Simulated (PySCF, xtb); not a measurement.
C₃H₅ClOSi, SMILES Cl[Si@@H]1C=COC1. One conformer was computed; it need not be the lowest.

Harmonic wavenumbers (cm⁻¹) from GFN2-xTB (xtb) at its own minimum, in rising order: 92, 136, 198, 388, 433, 529, 563, 654, 657, 731, 758, 767, 851, 884, 960, 1055, 1170, 1181, 1247, 1299, 1463, 1591, 2268, 2948, 2971, 3067, 3145.

Task: What does PBE-D3(BJ)/def2-SVP (PySCF 2.14.0) give at its own minimum? (The exact figures need the calculation; the answer reports its results.)

Result: 96, 154, 219, 407, 461, 541, 612, 654, 710, 722, 741, 830, 843, 901, 931, 1006, 1150, 1168, 1250, 1295, 1384, 1571, 2186, 2990, 3059, 3109, 3179. Paired by order, the mean absolute difference is 31 cm⁻¹ and the zero-point energies are 45.8 and 46.0 kcal/mol.
